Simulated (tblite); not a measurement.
Task: Write Cartesian coordinates for `N#C[C@H]1C[Si@@H](O[SiH3])C1` as optimised with GFN2-xTB.

Result: 
```xyz
17
C4H9NOSi2 angstrom
N     -2.198    1.094    2.423
C     -2.068    0.715    1.350
C     -1.846    0.239    0.017
C     -0.838    1.128   -0.761
Si     0.257   -0.391   -1.140
O      1.765   -0.367   -0.571
Si     2.925   -0.220    0.569
C     -1.095   -1.120   -0.003
H     -2.806    0.174   -0.501
H     -0.382    1.881   -0.119
H     -1.300    1.650   -1.596
H      0.378   -0.868   -2.510
H      4.092    0.214   -0.192
H      2.489    0.767    1.553
H      3.084   -1.546    1.160
H     -0.754   -1.407    0.992
H     -1.709   -1.932   -0.383
```

Any rigid rotation of these coordinates is as good. Atoms count from 1 in this order. The 4-membered ring C3–C4–Si5–C8 has internal angles of 77.3° to 100.4° (sum 360°, against 360° for a flat polygon); it is slightly puckered (a soft mode that the optimisation may not have finished), 0.04 Å rms from its mean plane, widest ring torsion 6°. Si7 (oxygen-bound silicon) is distorted tetrahedral (angles from 103.3° to 113.2°). O6 (siloxane oxygen) is bent (angle 155.8°). Si5 (oxygen-bound silicon) has angles from 77.3° to 119.6°.

Bonds between heavy atoms (Å): N1≡C2 1.145, C2–C3 1.434, C3–C4 1.553, C4–Si5 1.911, Si5–O6 1.613, O6–Si7 1.633, Si5–C8 1.911, C3–C8 1.553.

Computed geometry: GFN2-xTB, gas phase.

Its lowest GFN2-xTB frequency is 17i cm⁻¹, too small to tell a flat minimum from a shallow saddle. The numbers are those of one conformer (C4–Si5–O6–Si7 53°). 3 starts were optimised and ended at 0.00, 0.05 and 0.05 kcal/mol (GFN2-xTB); the lowest of these is shown.

Wall times with 17 atoms in the input: GFN2-xTB geometry optimisation, 0.54 s; GFN2-xTB harmonic vibrations run, 0.63 s. They ran on one thread of Arm Neoverse V2. This isn't a like-for-like benchmark. The hosts were shared with other jobs, which can slow a run.
